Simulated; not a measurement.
Results of a calculation; reference values are marked as such.
All-electron atom: No+ in [Hg] 5f14 6p5.5 7s1 6f0.5 (fractional occupations, a model configuration).

Code: a radial shooting solver on a logarithmic mesh with Libxc functionals. Model: Dirac Kohn-Sham, LDA (Slater exchange, VWN5 correlation), spin-unpolarised, spherical densities, finite nucleus; open shells are shared between the two j in proportion to 2j + 1; Fermi nuclear charge, rms radius 5.9 fm (estimated from 0.836 A^(1/3) + 0.57 fm).

Energy parts (hartree):
total: -36741.1457
kinetic: 47965.7038
electron-nucleus: -97613.5407
Hartree: 13471.8103
exchange-correlation: -565.1191

Orbitals (lengths in bohr, moments of r in powers of bohr):
[
 {"orbital": "1s1/2", "occ.": "2", "eigenvalue (hartree)": "-5489.377", "<r^4>": "1.111e-07", "<r>": "0.01163", "<1/r>": "149.3"},
 {"orbital": "2s1/2", "occ.": "2", "eigenvalue (hartree)": "-1068.244", "<r^4>": "0.00001421", "<r>": "0.04787", "<1/r>": "38.76"},
 {"orbital": "2p1/2", "occ.": "2", "eigenvalue (hartree)": "-1036.006", "<r^4>": "7.790e-06", "<r>": "0.03806", "<1/r>": "38.89"},
 {"orbital": "2p3/2", "occ.": "4", "eigenvalue (hartree)": "-797.8969", "<r^4>": "0.00001799", "<r>": "0.04975", "<1/r>": "25.71"},
 {"orbital": "3s1/2", "occ.": "2", "eigenvalue (hartree)": "-278.3696", "<r^4>": "0.0005052", "<r>": "0.1254", "<1/r>": "13.90"},
 {"orbital": "3p1/2", "occ.": "2", "eigenvalue (hartree)": "-263.1257", "<r^4>": "0.0004176", "<r>": "0.1169", "<1/r>": "13.85"},
 {"orbital": "3p3/2", "occ.": "4", "eigenvalue (hartree)": "-206.8076", "<r^4>": "0.0007655", "<r>": "0.1378", "<1/r>": "10.34"},
 {"orbital": "3d3/2", "occ.": "4", "eigenvalue (hartree)": "-182.7284", "<r^4>": "0.0004710", "<r>": "0.1180", "<1/r>": "10.24"},
 {"orbital": "3d5/2", "occ.": "6", "eigenvalue (hartree)": "-172.0723", "<r^4>": "0.0005553", "<r>": "0.1240", "<1/r>": "9.621"},
 {"orbital": "4s1/2", "occ.": "2", "eigenvalue (hartree)": "-75.13581", "<r^4>": "0.009771", "<r>": "0.2702", "<1/r>": "5.962"},
 {"orbital": "4p1/2", "occ.": "2", "eigenvalue (hartree)": "-67.95494", "<r^4>": "0.009645", "<r>": "0.2666", "<1/r>": "5.863"},
 {"orbital": "4p3/2", "occ.": "4", "eigenvalue (hartree)": "-52.52258", "<r^4>": "0.01646", "<r>": "0.3063", "<1/r>": "4.659"},
 {"orbital": "4d3/2", "occ.": "4", "eigenvalue (hartree)": "-41.17322", "<r^4>": "0.01626", "<r>": "0.2993", "<1/r>": "4.490"},
 {"orbital": "4d5/2", "occ.": "6", "eigenvalue (hartree)": "-38.46577", "<r^4>": "0.01867", "<r>": "0.3105", "<1/r>": "4.269"},
 {"orbital": "4f5/2", "occ.": "6", "eigenvalue (hartree)": "-23.49332", "<r^4>": "0.01692", "<r>": "0.2921", "<1/r>": "4.038"},
 {"orbital": "4f7/2", "occ.": "8", "eigenvalue (hartree)": "-22.73211", "<r^4>": "0.01805", "<r>": "0.2975", "<1/r>": "3.955"},
 {"orbital": "5s1/2", "occ.": "2", "eigenvalue (hartree)": "-17.68318", "<r^4>": "0.1555", "<r>": "0.5460", "<1/r>": "2.723"},
 {"orbital": "5p1/2", "occ.": "2", "eigenvalue (hartree)": "-14.66239", "<r^4>": "0.1775", "<r>": "0.5607", "<1/r>": "2.613"},
 {"orbital": "5p3/2", "occ.": "4", "eigenvalue (hartree)": "-10.57305", "<r^4>": "0.3090", "<r>": "0.6438", "<1/r>": "2.145"},
 {"orbital": "5d3/2", "occ.": "4", "eigenvalue (hartree)": "-6.15313", "<r^4>": "0.4678", "<r>": "0.7007", "<1/r>": "1.926"},
 {"orbital": "5d5/2", "occ.": "6", "eigenvalue (hartree)": "-5.55387", "<r^4>": "0.5503", "<r>": "0.7290", "<1/r>": "1.834"},
 {"orbital": "6s1/2", "occ.": "2", "eigenvalue (hartree)": "-2.77041", "<r^4>": "3.840", "<r>": "1.206", "<1/r>": "1.123"},
 {"orbital": "6p1/2", "occ.": "1.83333", "eigenvalue (hartree)": "-1.86217", "<r^4>": "6.163", "<r>": "1.340", "<1/r>": "0.9978"},
 {"orbital": "6p3/2", "occ.": "3.66667", "eigenvalue (hartree)": "-1.24110", "<r^4>": "13.70", "<r>": "1.627", "<1/r>": "0.7931"},
 {"orbital": "5f5/2", "occ.": "6", "eigenvalue (hartree)": "-0.69498", "<r^4>": "3.698", "<r>": "1.025", "<1/r>": "1.310"},
 {"orbital": "5f7/2", "occ.": "8", "eigenvalue (hartree)": "-0.60804", "<r^4>": "4.555", "<r>": "1.066", "<1/r>": "1.264"},
 {"orbital": "7s1/2", "occ.": "1", "eigenvalue (hartree)": "-0.46185", "<r^4>": "195.8", "<r>": "3.199", "<1/r>": "0.3930"},
 {"orbital": "6f5/2", "occ.": "0.214286", "eigenvalue (hartree)": "-0.07613", "<r^4>": "17010", "<r>": "9.797", "<1/r>": "0.1175"},
 {"orbital": "6f7/2", "occ.": "0.285714", "eigenvalue (hartree)": "-0.07599", "<r^4>": "17170", "<r>": "9.829", "<1/r>": "0.1172"}
]

The highest occupied level is 6f7/2 at -2.068 eV. The density falls to 0.001 e/bohr^3 at r = 4.22 bohr.

The calculation behind this took 0.35 s on one thread (processor not recorded).
